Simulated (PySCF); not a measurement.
Screening by computed properties: pick the candidate that meets the target.

Species are written as SMILES; each is one conformer at its optimised geometry, gas phase, non-relativistic unless stated. Electronic properties by PySCF.

The conformers computed, where there is a choice (atom-mapped SMILES and torsion angles):
- `[CH3:1][CH2:2][PH2+:3][c:4]1[cH:5][cH:6][s:7][cH:8]1`: C1–C2–P3–C4 180°, C2–P3–C4–C5 86°
- `[CH3:1][O:2][C@@H:3]1[C@@H:4]([CH2:5][OH:6])[Si@H:7]1[S:8][CH3:9]`: C1–O2–C3–C4 160°, C3–C4–C5–O6 -60°, C4–Si7–S8–C9 -87°, H–O6–C5–C4 -46°
- `[CH2:1]=[CH:2][CH2:3][C:4](=[CH2:5])[Si@@:6]1([PH2:7])[CH2:8][CH2:9][O:10]1`: C1–C2–C3–C4 100°, C2–C3–C4–C5 116°, C3–C4–Si6–P7 -43°, H–P7–Si6–C4 -36°, H–P7–Si6–C4 -128°
- `[CH3:1][O:2][C:3](=[O:4])[C@H:5]([CH3:6])[O:7][SiH3:8]`: C1–O2–C3–O4 -1°, O2–C3–C5–C6 -74°, C3–C5–O7–Si8 24°
- `[CH3:1][C:2](=[S:3])[SiH2:4][OH:5]`: C1–C2–Si4–O5 180°, H–O5–Si4–C2 0°
- `[CH3:1][CH2:2][C:3]1=[CH:4][C:5]([SiH3:6])=[CH:7][P@:8]1([CH3:9])=[O:10]`: C1–C2–C3–C4 111°
- `[CH3:1][c:2]1[cH:3][o:4][c:5]([Si:6]([CH3:7])([CH3:8])[CH3:9])[p:10]1`: O4–C5–Si6–C7 135°
- `[CH3:1][C@@H:2]1[C@H:3]([NH2:4])[CH2:5][C@H:6]1[F:7]`: H–N4–C3–C2 -177°, H–N4–C3–C2 -57°
- `[CH2:1]=[C:2]=[C:3]([C:4]#[C:5][CH2:6][CH3:7])[C:8](=[O:9])[OH:10]`: C2–C3–C8–O9 0°, H–O10–C8–C3 180°

Question: Wanted: smallest rotational constant below 0.8 GHz (GFN2-xTB) and HOMO energy below -10 eV (PBE0/pcSseg-1), at GFN2-xTB geometries. Which candidate meets both?
A. `CC(=S)[SiH2]O`
B. `CC[PH2+]c1ccsc1`
C. `C(O)[C@@H]1[C@@H](OC)[Si@@H]1SC`
D. `C=CCC(=C)[Si@@]1(P)CCO1`
E. `O([C@H](C(=O)OC)C)[SiH3]`

Answer: B. Computed values:
```csv
species,smallest rotational constant,HOMO energy
C(O)[C@@H]1[C@@H](OC)[Si@@H]1SC,0.548 GHz,-6.43 eV
CC[PH2+]c1ccsc1,0.615 GHz,-11.35 eV
C=CCC(=C)[Si@@]1(P)CCO1,0.693 GHz,-7.11 eV
O([C@H](C(=O)OC)C)[SiH3],0.911 GHz,-7.90 eV
CC(=S)[SiH2]O,1.603 GHz,-6.70 eV
```

Question: Wanted: dipole moment between 2.2 D and 3.6 D (PBE0/pcSseg-1) and HOMO–LUMO gap below 6.4 eV (PBE0/pcSseg-1), at GFN2-xTB geometries. Which candidate meets both?
A. `C=CCC(=C)[Si@@]1(P)CCO1`
B. `C[C@@H]1[C@H](N)C[C@H]1F`
C. `COC(=O)[C@H](C)O[SiH3]`
D. `CCC1=CC([SiH3])=C[P@]1(C)=O`
E. `CO[C@@H]1[C@@H](CO)[Si@H]1SC`
F. `C[Si](C)(C)c1pc(C)co1`
G. `C(=C=C)(C#CCC)C(=O)O`

Answer: E. Computed values:
```
                     species  dipole moment  HOMO–LUMO gap
       C[Si](C)(C)c1pc(C)co1         1.03 D        5.68 eV
     C=CCC(=C)[Si@@]1(P)CCO1         1.45 D        6.44 eV
    C[C@@H]1[C@H](N)C[C@H]1F         1.81 D        7.95 eV
        C(=C=C)(C#CCC)C(=O)O         2.10 D        5.43 eV
CO[C@@H]1[C@@H](CO)[Si@H]1SC         2.31 D        6.29 eV
      COC(=O)[C@H](C)O[SiH3]         3.51 D        7.81 eV
 CCC1=CC([SiH3])=C[P@]1(C)=O         3.78 D        4.92 eV
```

Run times: 9 timed runs behind this (PBE0/pcSseg-1 NMR shielding; inputs of 11 to 23 atoms) needed 7.2 s to 3.9 min of wall time each (median 85 s), on one thread of various AMD EPYC, Arm Neoverse and Intel Xeon processors (where recorded). Some hosts were shared with other jobs.
